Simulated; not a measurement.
Reactions of C2H5F (`CCF`).

Computed with an electronic-structure code on PBE0-D4/def2-TZVP structures; ΔE is electronic, products minus reactants. CCSD(T)/CBS is the MP2 limit (def2-TZVPP, def2-QZVPP) plus CCSD(T) − MP2 in def2-TZVPP, frozen cores. This one scheme is used for every species. Each species was taken in one conformer, which may not be the lowest.

```
                                   reaction  MP2/CBS(def2) (eV)  CCSD(T)/CBS(def2) (eV)
            `CCF` + `O=CO` → `O=COCF` + CH₄                0.25                    0.23
              `CCF` + `C#C` → `C#CCC` + H–F               -0.78                   -0.65
        `CCF` + `N=CCl` → `FC/N=C/Cl` + CH₄               -0.05                   -0.04
            `CCF` + `CBBO` → `CCBBO` + `CF`                0.24                    0.24
            `CCF` + `CCCO` → `CCCOCC` + H–F               -0.17                   -0.11
`CCF` + `CCCCC(C)C` → `CCC(C)CC(C)C` + `CF`                0.10                    0.13
```

Largest T1 diagnostic: 0.016, for `O=CO`.

Wall-clock times of runs on species here: PBE0-D4/def2-TZVP vibrational analysis (11 runs), 1.2 s to 2.4 min each. They ran on 2 to 4 threads of various AMD EPYC and Arm Neoverse processors (where recorded). Some shared hosts; development build.
